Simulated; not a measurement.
Name a neutral molecule of C, F, N, Si and H with size of the dipole moment (PBE/def2-TZVPP) between 1.90 and 2.20 D and HOMO energy (ωB97M-V/def2-TZVPP) between -10.30 and -10.00 eV (PBE0-D4/def2-TZVP geometry).

`N[Si@H](F)C[Si@@H](N)F` (2.02 D, -10.29 eV). Other molecules can fit too; these were computed, each in one conformer that needn't be the lowest.

Wall-clock time of a run on this molecule: PBE0-D4/def2-TZVP relaxation, 2.7 min. It ran on one NVIDIA H100 GPU, with 2 threads of AMD EPYC 7R13. Shared host and GPU; development build.
